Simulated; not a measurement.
PBE against PBE0 for H8O2Si3 (SMILES O[Si@@H]([SiH3])O[SiH3]), multiplicity 1. Each level is taken at its own relaxed geometries (where no basis is named, def2-TZVP; DFT functionals carry a dispersion term only where D3 is named).

The structure compared is the lowest at PBE0 among those that both levels reach and that pass the checks made (modes over 15 cm⁻¹, clear bonding, no singlet with degenerate open orbitals and, where defined, T1 under 0.022 for singlets or 0.03 for open shells and <S²> within 0.1 of the pure value). Its geometry at PBE0:

```xyz
13

O      1.7820     0.9136    -0.7876
Si     0.6596    -0.2433    -0.4594
Si     1.2389    -1.5006     1.4365
O     -0.8117     0.4068    -0.1594
Si    -2.1135     1.1560    -0.8153
H      2.0683     1.4817    -0.0709
H      0.5966    -1.0445    -1.7072
H      0.1698    -2.4782     1.7750
H      1.4371    -0.5938     2.6029
H      2.5080    -2.2430     1.2045
H     -2.2402     0.8068    -2.2548
H     -1.9683     2.6275    -0.6777
H     -3.3266     0.7110    -0.0869
```
Charge 0, spin multiplicity 1.

```
quantity                                                                                                                                  PBE   PBE0  PBE − PBE0
--------------------------------------------------------------------------------------------------------------------------------------  -----  -----  ----------
O[Si@@H]([SiH3])O[SiH3] (C1) above O[Si@@H]([SiH3])O[SiH3] (C1) [another conformation, O–Si–O–Si torsions 124° against 72°] (kcal/mol)    0.6    0.4        +0.2
mean O–H bond (Å)                                                                                                                       0.970  0.958      +0.012
mean O–Si bond (Å)                                                                                                                      1.659  1.640      +0.019
mean Si–H bond (Å)                                                                                                                      1.496  1.487      +0.009
mean Si–Si bond (Å)                                                                                                                     2.356  2.347      +0.009
highest mode (cm⁻¹)                                                                                                                      3757   3920        -163
harmonic zero-point energy (kcal/mol)                                                                                                   47.43  49.04       -1.60
```

Energy differences are electronic, without zero-point terms. The ab initio and DFT runs are restricted. Only some starts were tried; other isomers or loose complexes may lie lower. Modes are matched by rank, not by symmetry. 

PBE0 is itself an approximate functional, so these are differences between two approximations. Differences are taken before rounding.
Bonds are judged by distance (1.2 times the sum of covalent radii, 1.32 for bridging hydrogen, 1.5 where pieces are held stiffly; atoms across a flat four-ring of two O, N, S or halogen bridges, and doubly bridged s-block atoms, are not joined).
